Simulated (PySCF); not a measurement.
Isomers of C6H10OSi.

All values: CAM-B3LYP/def2-SVPD (PySCF) at GFN2-xTB geometries, gas phase, one conformer each. Core orbitals are frozen in the response; Δα² is half the sum of the squared differences of the principal polarisabilities.

Problem. Rank by polarisability anisotropy Δα, highest first.
A. `[CH2:1]=[CH:2][SiH2:3][O:4][C:5]1=[CH:6][CH2:7][CH2:8]1` with C1–C2–Si3–O4 178°, C2–Si3–O4–C5 180°, Si3–O4–C5–C6 178°
B. `[CH2:1]=[CH:2]/[CH:3]=[CH:4]/[CH:5]=[CH:6]\[O:7][SiH3:8]` with C1–C2–C3–C4 179°, C3–C4–C5–C6 178°, C5–C6–O7–Si8 0°
C. `[CH2:1]=[CH:2]/[CH:3]=[CH:4]\[CH:5]=[CH:6]/[O:7][SiH3:8]` with C1–C2–C3–C4 180°, C3–C4–C5–C6 180°, C5–C6–O7–Si8 180°
D. `[CH3:1][O:2][Si:3]1([CH3:4])[CH:5]=[CH:6][CH:7]=[CH:8]1` with C1–O2–Si3–C4 180°
E. `[CH2:1]=[CH:2][C:3](=[CH2:4])[C:5](=[CH2:6])[O:7][SiH3:8]` with C1–C2–C3–C4 -157°, C2–C3–C5–C6 39°, C3–C5–O7–Si8 -174°
F. `[CH2:1]=[C:2]([C:3]#[C:4][SiH2:5][CH3:6])[CH2:7][OH:8]` with C1–C2–C7–O8 128°, C2–C7–O8–H 50°

Solution. C (19.45 Å³), B (17.70 Å³), F (9.14 Å³), A (8.18 Å³), E (6.00 Å³), D (3.22 Å³).

Problem. Rank by HOMO–LUMO gap, lowest first.
A. `[CH2:1]=[CH:2][SiH2:3][O:4][C:5]1=[CH:6][CH2:7][CH2:8]1` with C1–C2–Si3–O4 178°, C2–Si3–O4–C5 180°, Si3–O4–C5–C6 178°
B. `[CH2:1]=[CH:2][C@@H:3]1[O:4][CH:5]=[CH:6][Si@H:7]1[CH3:8]` with C1–C2–C3–O4 -145°
C. `[CH2:1]=[CH:2][C:3](=[CH2:4])[C:5](=[CH2:6])[O:7][SiH3:8]` with C1–C2–C3–C4 -157°, C2–C3–C5–C6 39°, C3–C5–O7–Si8 -174°
D. `[CH:1]#[C:2][C@H:3]([CH3:4])[C:5](=[O:6])[CH2:7][SiH3:8]` with C2–C3–C5–O6 164°, C3–C5–C7–Si8 95°
E. `[CH3:1][CH2:2][c:3]1[cH:4][cH:5][o:6][c:7]1[SiH3:8]` with C1–C2–C3–C4 -95°
F. `[CH2:1]=[CH:2]/[CH:3]=[CH:4]\[CH:5]=[CH:6]/[O:7][SiH3:8]` with C1–C2–C3–C4 180°, C3–C4–C5–C6 180°, C5–C6–O7–Si8 180°

Solution. F (6.84 eV), C (7.78 eV), A (8.27 eV), E (8.64 eV), D (8.92 eV), B (9.08 eV).

Problem. Rank by HOMO energy, highest first.
A. `[CH2:1]=[C:2]([C:3]#[C:4][SiH2:5][CH3:6])[CH2:7][OH:8]` with C1–C2–C7–O8 128°, C2–C7–O8–H 50°
B. `[CH3:1][CH2:2][c:3]1[cH:4][o:5][c:6]([SiH3:7])[cH:8]1` with C1–C2–C3–C4 91°
C. `[CH2:1]=[CH:2]/[CH:3]=[CH:4]/[CH:5]=[CH:6]\[O:7][SiH3:8]` with C1–C2–C3–C4 179°, C3–C4–C5–C6 178°, C5–C6–O7–Si8 0°
D. `[CH2:1]=[CH:2]/[CH:3]=[CH:4]/[C:5](=[CH2:6])[O:7][SiH3:8]` with C1–C2–C3–C4 179°, C3–C4–C5–C6 178°, C4–C5–O7–Si8 -178°
E. `[CH:1]#[C:2][C@H:3]([CH3:4])[C:5](=[O:6])[CH2:7][SiH3:8]` with C2–C3–C5–O6 164°, C3–C5–C7–Si8 95°
F. `[SiH3:1][O:2][C@@:3]12[CH:4]=[CH:5][CH2:6][C@@H:7]1[CH2:8]2` with Si1–O2–C3–C4 -59°

Solution. C (-7.03 eV), D (-7.41 eV), B (-7.77 eV), F (-8.03 eV), A (-8.50 eV), E (-8.64 eV).

All values together:

```tsv
SMILES	μ (D)	HOMO (eV)	LUMO (eV)	α (Å³)	Δα (Å³)
C#C[C@H](C)C(=O)C[SiH3]	2.50	-8.64	0.28	14.23	3.74
C=C/C=C/C(=C)O[SiH3]	0.30	-7.41	-0.34	17.29	14.44
C=C[C@@H]1OC=C[Si@H]1C	1.26	-7.95	1.13	14.60	4.63
CCc1coc([SiH3])c1	1.31	-7.77	0.88	14.78	7.10
[SiH3]O[C@@]12C=CC[C@@H]1C2	1.24	-8.03	1.01	13.55	3.07
C=CC(=C)C(=C)O[SiH3]	0.36	-7.71	0.07	15.28	6.00
C=C/C=C\C=C/O[SiH3]	1.57	-6.99	-0.15	18.34	19.45
CCc1ccoc1[SiH3]	1.22	-7.76	0.88	14.51	5.32
CO[Si]1(C)C=CC=C1	0.86	-7.87	-0.49	13.85	3.22
C=C/C=C/C=C\O[SiH3]	0.21	-7.03	-0.25	18.07	17.70
C=C[SiH2]OC1=CCC1	0.96	-7.72	0.55	14.63	8.18
C=C(C#C[SiH2]C)CO	2.14	-8.50	-0.16	15.94	9.14
```

Conformers: `[CH:1]#[C:2][C@H:3]([CH3:4])[C:5](=[O:6])[CH2:7][SiH3:8]` with C2–C3–C5–O6 164°, C3–C5–C7–Si8 95°; `[CH2:1]=[CH:2]/[CH:3]=[CH:4]/[C:5](=[CH2:6])[O:7][SiH3:8]` with C1–C2–C3–C4 179°, C3–C4–C5–C6 178°, C4–C5–O7–Si8 -178°; `[CH2:1]=[CH:2][C@@H:3]1[O:4][CH:5]=[CH:6][Si@H:7]1[CH3:8]` with C1–C2–C3–O4 -145°; `[CH3:1][CH2:2][c:3]1[cH:4][o:5][c:6]([SiH3:7])[cH:8]1` with C1–C2–C3–C4 91°; `[SiH3:1][O:2][C@@:3]12[CH:4]=[CH:5][CH2:6][C@@H:7]1[CH2:8]2` with Si1–O2–C3–C4 -59°; `[CH2:1]=[CH:2][C:3](=[CH2:4])[C:5](=[CH2:6])[O:7][SiH3:8]` with C1–C2–C3–C4 -157°, C2–C3–C5–C6 39°, C3–C5–O7–Si8 -174°; `[CH2:1]=[CH:2]/[CH:3]=[CH:4]\[CH:5]=[CH:6]/[O:7][SiH3:8]` with C1–C2–C3–C4 180°, C3–C4–C5–C6 180°, C5–C6–O7–Si8 180°; `[CH3:1][CH2:2][c:3]1[cH:4][cH:5][o:6][c:7]1[SiH3:8]` with C1–C2–C3–C4 -95°; `[CH3:1][O:2][Si:3]1([CH3:4])[CH:5]=[CH:6][CH:7]=[CH:8]1` with C1–O2–Si3–C4 180°; `[CH2:1]=[CH:2]/[CH:3]=[CH:4]/[CH:5]=[CH:6]\[O:7][SiH3:8]` with C1–C2–C3–C4 179°, C3–C4–C5–C6 178°, C5–C6–O7–Si8 0°; `[CH2:1]=[CH:2][SiH2:3][O:4][C:5]1=[CH:6][CH2:7][CH2:8]1` with C1–C2–Si3–O4 178°, C2–Si3–O4–C5 180°, Si3–O4–C5–C6 178°; `[CH2:1]=[C:2]([C:3]#[C:4][SiH2:5][CH3:6])[CH2:7][OH:8]` with C1–C2–C7–O8 128°, C2–C7–O8–H 50°.

Time and hardware: 12 timed runs behind this (TDDFT CAM-B3LYP/def2-SVPD; inputs of 18 atoms) took 44 s to 2.2 min of wall time each (median 92 s), on one thread of various AMD EPYC, Arm Neoverse and Intel Xeon processors (where recorded). Some hosts were shared, so the times are rough.
